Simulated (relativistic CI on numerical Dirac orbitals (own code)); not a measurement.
Line list: Electric-dipole lines, Th61+

Computed by Dirac-Coulomb-Breit CI, KLI orbitals optimised for each configuration, model QED, unscaled Slater integrals (own radial code, finite nucleus).

Configuration list (outside the closed core [Ar]): 3d¹⁰4s, 3d¹⁰4p, 3d¹⁰4d, 3d¹⁰4f, 3d¹⁰5s, 3d¹⁰5p, 3d¹⁰5d, 3d¹⁰5f, 3d¹⁰5g, 3d¹⁰6s, 3d⁹4s², 3d¹⁰6p, 3d¹⁰6d, 3d¹⁰6f, 3d⁹4s4p, 3d¹⁰7s, 3d⁹4s4d, 3d¹⁰8s, 3d⁹4s4f, 3d⁹4s5s, 3d⁹4s5p, 3d⁹4s5d, 3d⁹4s5f. Double excitations out of closed p, d and f shells are left out; levels of such configurations are missing from the list, as are those of other unlisted configurations, and high levels can miss mixing partners.

```tsv
λ vac (Å)	Lower	Upper	A (s⁻¹)	log gf	S velocity/length
3.4028	3d¹⁰4s ²S1/2 [1]	3d⁹4s4f ²P°3/2 [123]	9.15e+14	0.80	0.93
3.4051	3d¹⁰4s ²S1/2 [1]	3d⁹4s4f ²P°1/2 [122]	9.65e+14	0.53	0.94
3.5523	3d¹⁰4s ²S1/2 [1]	3d⁹4s4f ²P°1/2 [107]	5.54e+14	0.32	0.93
3.5526	3d¹⁰4s ²S1/2 [1]	3d⁹4s4f ²P°3/2 [106]	5.66e+14	0.63	0.93
5.6865	3d¹⁰4d ²D3/2 [4]	3d¹⁰6f ²F°5/2 [28]	2.26e+13	-0.18	0.96
5.8295	3d¹⁰4d ²D5/2 [5]	3d¹⁰6f ²F°7/2 [29]	2.38e+13	-0.01	0.97
7.6563	3d¹⁰4p ²P°3/2 [3]	3d¹⁰5d ²D5/2 [12]	1.95e+13	0.01	1.00
8.2079	3d¹⁰4d ²D3/2 [4]	3d¹⁰5f ²F°5/2 [13]	3.60e+13	0.34	0.99
8.4860	3d¹⁰4d ²D5/2 [5]	3d¹⁰5f ²F°7/2 [14]	3.91e+13	0.53	0.99
9.5508	3d¹⁰4f ²F°5/2 [6]	3d¹⁰5g ²G7/2 [15]	6.79e+13	0.87	1.00
9.6413	3d¹⁰4p ²P°3/2 [3]	3d¹⁰5s ²S1/2 [8]	2.37e+13	-0.18	1.00
9.6485	3d¹⁰4f ²F°7/2 [7]	3d¹⁰5g ²G9/2 [16]	6.95e+13	0.99	0.99
14.730	3d¹⁰5p ²P°3/2 [10]	3d¹⁰6d ²D5/2 [27]	4.99e+12	-0.01	0.99
15.591	3d¹⁰5d ²D3/2 [11]	3d¹⁰6f ²F°5/2 [28]	8.38e+12	0.26	0.99
16.060	3d¹⁰5d ²D5/2 [12]	3d¹⁰6f ²F°7/2 [29]	9.38e+12	0.46	0.99
18.901	3d¹⁰5p ²P°3/2 [10]	3d¹⁰6s ²S1/2 [18]	8.79e+12	-0.03	0.99
24.617	3d⁹4s4p ⁴D°5/2 [20]	3d⁹4s4d ⁴D5/2 [52]	2.46e+12	0.13	0.97
24.707	3d⁹4s4p ⁴D°5/2 [20]	3d⁹4s4d ²G7/2 [51]	2.02e+12	0.17	0.97
24.876	3d⁹4s4p ²F°5/2 [22]	3d⁹4s4d ⁴F7/2 [56]	1.97e+12	0.16	0.99
25.065	3d⁹4s4p ²F°5/2 [31]	3d⁹4s4d ²G7/2 [72]	3.50e+12	0.42	1.00
25.097	3d⁹4s4p ²F°7/2 [21]	3d⁹4s4d ²G9/2 [54]	3.49e+12	0.52	1.00
25.195	3d¹⁰4p ²P°1/2 [2]	3d¹⁰4d ²D3/2 [4]	3.54e+12	0.13	1.01
28.250	3d⁹4s² ²D5/2 [17]	3d⁹4s4p ²D°5/2 [41]	3.77e+12	0.43	0.92
28.293	3d⁹4s² ²D3/2 [25]	3d⁹4s4p ²D°3/2 [49]	3.80e+12	0.26	0.92
28.454	3d⁹4s² ²D5/2 [17]	3d⁹4s4p ²P°3/2 [40]	3.73e+12	0.26	0.91
28.482	3d⁹4s² ²D3/2 [25]	3d⁹4s4p ²F°5/2 [48]	3.69e+12	0.43	0.92
28.529	3d⁹4s² ²D5/2 [17]	3d⁹4s4p ²F°7/2 [39]	3.70e+12	0.56	0.92
29.018	3d¹⁰4s ²S1/2 [1]	3d¹⁰4p ²P°3/2 [3]	2.43e+12	0.09	0.84
45.147	3d¹⁰4d ²D3/2 [4]	3d¹⁰4f ²F°5/2 [6]	5.60e+11	0.01	1.04
45.617	3d⁹4s4p ⁴D°7/2 [37]	3d⁹4s4d ⁴F9/2 [62]	6.36e+11	0.30	0.95
45.803	3d⁹4s4p ²F°7/2 [45]	3d⁹4s4d ²G9/2 [78]	7.54e+11	0.38	0.96
45.847	3d⁹4s4p ⁴F°9/2 [34]	3d⁹4s4d ⁴G11/2 [58]	7.52e+11	0.45	0.96
46.872	3d¹⁰4p ²P°3/2 [3]	3d¹⁰4d ²D5/2 [5]	7.13e+11	0.15	1.01
48.362	3d⁹4s4p ²F°7/2 [39]	3d⁹4s4d ²G9/2 [64]	5.79e+11	0.31	1.06
52.676	3d¹⁰5p ²P°1/2 [9]	3d¹⁰5d ²D3/2 [11]	1.11e+12	0.26	1.01
53.266	3d¹⁰4d ²D5/2 [5]	3d¹⁰4f ²F°7/2 [7]	3.67e+11	0.10	1.04
60.359	3d¹⁰5s ²S1/2 [8]	3d¹⁰5p ²P°3/2 [10]	7.44e+11	0.21	1.00
94.854	3d¹⁰6p ²P°1/2 [19]	3d¹⁰6d ²D3/2 [26]	4.25e+11	0.36	1.01
96.867	3d¹⁰5p ²P°3/2 [10]	3d¹⁰5d ²D5/2 [12]	2.30e+11	0.29	1.00
98.814	3d¹⁰5d ²D3/2 [11]	3d¹⁰5f ²F°5/2 [13]	1.89e+11	0.22	1.00
108.61	3d¹⁰6s ²S1/2 [18]	3d¹⁰6p ²P°3/2 [24]	2.82e+11	0.30	1.00
116.76	3d¹⁰5d ²D5/2 [12]	3d¹⁰5f ²F°7/2 [14]	1.24e+11	0.31	1.00
173.23	3d¹⁰6p ²P°3/2 [24]	3d¹⁰6d ²D5/2 [27]	9.06e+10	0.39	1.01
179.91	3d¹⁰6d ²D3/2 [26]	3d¹⁰6f ²F°5/2 [28]	7.59e+10	0.34	1.01
212.71	3d¹⁰6d ²D5/2 [27]	3d¹⁰6f ²F°7/2 [29]	4.97e+10	0.43	1.00
```

Terms are leading LS components. Brackets give the number of a level in order of energy, since labels repeat. The list gives strong lines, with weight on those to low levels, among the lowest 127 of 227 levels, so that lines to higher ones, which can be the strongest, are missing. Levels whose partners in the same complex of configurations lie outside the list can be far off, and so can their lines. Rates are taken at the computed energies, electric ones in the length gauge. A velocity-to-length ratio far from 1 marks an uncertain rate.

At this charge energies of transitions that change n are usually good to better than 1 %, and those within a shell (Δn = 0) to a few per cent.

LS names give the leading component of a level, which can be under half, so a name can repeat, a term be missing and a line seem to break the LS rules.

The run behind this needed 1.5 s (wall time) on one thread of Arm Neoverse V1. The host was shared with other jobs.
